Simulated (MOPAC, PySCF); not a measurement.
C30H21BN2 with the pieces (SMILES) c1ccc(N2c3ccccc3B3c4ccccc4N(c4ccccc4)c4cccc2c43)cc1, neutral singlet in the gas phase. 

Z-matrix (Å, degrees):
```
C
C 1 1.4229
N 2 1.3979 1 119.41
C 3 1.4019 2 124.03 1 7.99
C 2 1.4077 3 120.15 4 -172.22
H 5 1.0873 2 121.17 3 -0.28
C 5 1.3926 6 119.83 2 -179.28
C 7 1.3926 5 122.36 6 179.89
H 8 1.0873 7 119.83 5 179.90
H 7 1.0932 8 118.82 9 -0.10
C 8 1.4077 9 121.17 7 179.28
N 11 1.3979 8 120.16 9 -0.28
C 12 1.4019 11 124.04 8 -172.20
C 13 1.4156 12 119.01 11 173.59
C 14 1.3874 13 120.46 12 -175.96
H 14 1.0881 15 119.26 13 -178.92
H 15 1.0931 14 119.17 16 0.46
C 15 1.4017 17 120.24 14 178.94
C 18 1.3883 15 118.85 17 178.74
H 19 1.0897 18 118.58 15 178.72
H 18 1.0922 19 120.61 20 -1.33
C 19 1.4142 20 118.52 18 178.43
C 4 1.4156 3 119.01 2 173.58
C 23 1.3874 4 120.46 3 -175.96
H 23 1.0881 24 119.26 4 -178.92
H 24 1.0931 23 119.17 25 0.46
C 24 1.4017 26 120.24 23 178.94
C 27 1.3883 24 118.85 26 178.75
H 28 1.0897 27 118.58 24 178.72
H 27 1.0922 28 120.61 29 -1.33
C 28 1.4142 29 118.52 20 -50.77
C 12 1.4354 11 117.54 8 4.16
C 32 1.3971 12 119.65 11 89.87
H 33 1.0915 32 119.03 12 0.23
C 33 1.3970 34 121.15 32 179.89
H 35 1.0924 33 119.79 34 0.03
C 35 1.3980 36 120.14 33 179.99
H 37 1.0924 35 120.03 36 0.04
C 32 1.3981 33 120.28 34 179.93
H 39 1.0916 32 119.08 33 -179.99
C 39 1.3965 40 121.12 32 179.97
H 41 1.0924 39 119.79 40 -0.01
C 3 1.4354 2 117.55 5 4.06
C 43 1.3971 3 119.66 2 89.93
H 44 1.0915 43 119.03 3 0.23
C 44 1.3970 45 121.15 43 179.89
H 46 1.0924 44 119.79 45 0.03
C 46 1.3980 47 120.14 44 179.99
H 48 1.0924 46 120.03 47 0.03
C 43 1.3981 44 120.28 45 179.93
H 50 1.0916 43 119.08 44 -179.99
C 50 1.3965 51 121.12 43 179.97
H 52 1.0924 50 119.79 51 -0.01
B 1 1.5179 2 120.62 3 0.41
```
Charge 0, spin multiplicity 1.

All levels are single points at this geometry (B3LYP-D3(BJ)/def2-SVP); Pople sets use spherical d functions. Orbital energies aren't observables, and empty levels follow the basis.

PBE-D3(BJ)/def2-SVP in PySCF gives dipole (D) = 2.58.

Task: Estimate the dipole (D) from each of these levels: B3LYP-D3(BJ)/def2-SVP in PySCF; CAM-B3LYP-D3(BJ)/def2-SVP in PySCF; HF/STO-3G in PySCF; AM1 in MOPAC; PM3 in MOPAC; PM6 in MOPAC; PM7 in MOPAC.

Result: 
| level | dipole (D) |
|---|---|
| B3LYP-D3(BJ)/def2-SVP in PySCF | 2.43 |
| CAM-B3LYP-D3(BJ)/def2-SVP in PySCF | 2.34 |
| HF/STO-3G in PySCF | 1.89 |
| AM1 in MOPAC | 1.76 |
| PM3 in MOPAC | 2.36 |
| PM6 in MOPAC | 1.96 |
| PM7 in MOPAC | 2.33 |
